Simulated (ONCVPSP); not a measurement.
## PBE ONCV dataset for Es, scalar-relativistic all-electron reference.

* Element: einsteinium (Es)
* Generator: ONCVPSP 4.0.1
* Type: optimised norm-conserving Vanderbilt (ONCV)
* Functional: PBE
* Relativity: scalar-relativistic
* Frozen core: [Xe] 4f14 5d10 6s2
* Valence charge: 19
* Reference configuration: 5f11 6p6 7s2
* Partial waves: 7s: rc 2.95 bohr, ncon 5, nbas 9, qcut 2.3 1/bohr, 2 projectors, debl 3 Ha; 6p: rc 2.05 bohr, ncon 3, nbas 6, qcut 7.2 1/bohr, 2 projectors, debl 1.3 Ha; d scattering state at 0.03 Ha: rc 2.60 bohr, ncon 4, nbas 7, qcut 3.3 1/bohr, 2 projectors, debl 1.7 Ha; 5f: rc 0.95 bohr, ncon 4, nbas 9, qcut 12.7 1/bohr, 2 projectors, debl 2.5 Ha
* Local potential: polynomial inside 0.75 bohr (lpopt 5, dvloc0 2 Ha)
* Core correction: none

All-electron outer shells of the reference configuration (PBE, scalar-relativistic, ld1.x):

```json
{"shell": "6p", "level (eV)": "-24.53", "outermost node (bohr)": "0.77", "outermost maximum (bohr)": "1.43"}
{"shell": "5f", "level (eV)": "-4.53", "outermost node (bohr)": "0.38", "outermost maximum (bohr)": "0.84"}
{"shell": "7s", "level (eV)": "-4.01", "outermost node (bohr)": "1.53", "outermost maximum (bohr)": "3.25"}
```

Does this generation succeed?

No. ONCVPSP 4.0.1 stopped with "ERROR pspot: first pseudo wave function has node, program will stop": the optimised pseudo-wave of the first projector has a node, so the radial equation cannot be inverted for a potential. It happened in the s channel.

The ONCVPSP run behind this lasted 0.73 s of wall time on one thread (processor not recorded).
